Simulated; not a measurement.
Reactions of `CC#CC[SiH3]`.

Calculated with an electronic-structure code (gas phase, PBE0-D4/def2-TZVP geometries, no zero-point term in ΔE). CCSD(T)/CBS is the MP2 limit (def2-TZVPP, def2-QZVPP) plus CCSD(T) − MP2 in def2-TZVPP, frozen cores. This one scheme is used for every species. DFT in def2-TZVPP. B3LYP here is the variant with VWN-RPA as its local correlation; programs differ in this. For Ge outer-core shells are correlated without core-valence functions, which leaves a few kJ/mol of doubt a bond. Scalar relativity is left out up to krypton. One conformer a species, not always the lowest.

```json
{"reaction": "`CC#CC[SiH3]` + `O[SiH2][AlH2]` → `[AlH2][SiH2]O[SiH3]` + `CC#CC`", "PBE0-D4 (kJ/mol)": "-99", "ωB97X-V (kJ/mol)": "-107", "B3LYP-D4 (kJ/mol)": "-111", "ωB97M-V (kJ/mol)": "-106"}
{"reaction": "`CC#CC[SiH3]` → `CC#CC` + `[SiH2]`", "PBE0-D4 (kJ/mol)": "243", "ωB97X-V (kJ/mol)": "241", "B3LYP-D4 (kJ/mol)": "226", "ωB97M-V (kJ/mol)": "227"}
{"reaction": "`CC#CC[SiH3]` + `[NH2][AlH][NH2]` → `C[NH][AlH][NH2]` + `C#CC[SiH3]`", "PBE0-D4 (kJ/mol)": "68", "ωB97X-V (kJ/mol)": "63", "B3LYP-D4 (kJ/mol)": "64", "ωB97M-V (kJ/mol)": "64"}
{"reaction": "`CC#CC[SiH3]` + H–F → `CC#CCF` + SiH₄", "PBE0-D4 (kJ/mol)": "90", "ωB97X-V (kJ/mol)": "80", "B3LYP-D4 (kJ/mol)": "80", "ωB97M-V (kJ/mol)": "85"}
{"reaction": "`CC#CC[SiH3]` + `[NH2][AlH2]` → `[NH2][AlH][CH2][SiH3]` + `C#CC`", "PBE0-D4 (kJ/mol)": "-34", "ωB97X-V (kJ/mol)": "-35", "B3LYP-D4 (kJ/mol)": "-34", "ωB97M-V (kJ/mol)": "-40"}
{"reaction": "`CC#CC[SiH3]` + `BO` → `CC#CBO` + `C[SiH3]`", "PBE0-D4 (kJ/mol)": "-79", "ωB97X-V (kJ/mol)": "-77", "B3LYP-D4 (kJ/mol)": "-80", "ωB97M-V (kJ/mol)": "-80"}
{"reaction": "`CC#CC[SiH3]` + `NBO` → `NBO[SiH3]` + `CC#CC`", "PBE0-D4 (kJ/mol)": "-84", "ωB97X-V (kJ/mol)": "-93", "B3LYP-D4 (kJ/mol)": "-95", "ωB97M-V (kJ/mol)": "-92"}
{"reaction": "`CC#CC[SiH3]` + H₂O → `OC#CC[SiH3]` + CH₄", "PBE0-D4 (kJ/mol)": "68", "ωB97X-V (kJ/mol)": "67", "B3LYP-D4 (kJ/mol)": "67", "ωB97M-V (kJ/mol)": "70"}
{"reaction": "`CC#CC[SiH3]` → `C#C[SiH2]CC`", "PBE0-D4 (kJ/mol)": "-21", "ωB97X-V (kJ/mol)": "-27", "B3LYP-D4 (kJ/mol)": "-26", "ωB97M-V (kJ/mol)": "-31"}
{"reaction": "`CC#CC[SiH3]` + `C#[C][GeH2][F]` → `C#[C][GeH2][SiH3]` + `CC#CCF`", "PBE0-D4 (kJ/mol)": "118", "ωB97X-V (kJ/mol)": "127", "B3LYP-D4 (kJ/mol)": "124", "ωB97M-V (kJ/mol)": "130"}
```

Q: Give the CCSD(T)/CBS values in the same order. (Best estimate.)

A: the program gave: -107, 231, 64, 97, -41, -79, -93, 82, -36, 130 kJ/mol.

Largest T1 diagnostic: 0.014, for `[SiH2]`.

Wall times of runs on species here (2 to 13 atoms): PBE0-D4/def2-TZVPP single point (25 runs), 0.15 to 4 s each on 2 to 4 threads; B97M-V/def2-TZVPP single point (22 runs), 0.45 to 14 s each on 2 to 4 threads; wB97M-V/def2-TZVPP single point (25 runs), 0.55 to 16 s each on 2 to 4 threads; CCSD(T)/def2-QZVPP single point (9 runs), 0.75 s to 8.8 min each on 2 to 4 threads, plus one NVIDIA H100 GPU for one of the runs; MP2/def2-QZVPP single point (14 runs), 9.5 to 76 s each on 2 to 4 threads; PBE0-D4/def2-TZVP vibrational analysis (22 runs), 0.8 s to 4.5 min each on 2 to 4 threads. They ran on various AMD EPYC, Arm Neoverse and Intel Xeon processors (where recorded). Some hosts and some GPUs were shared, so the times are rough. The program was a development build.
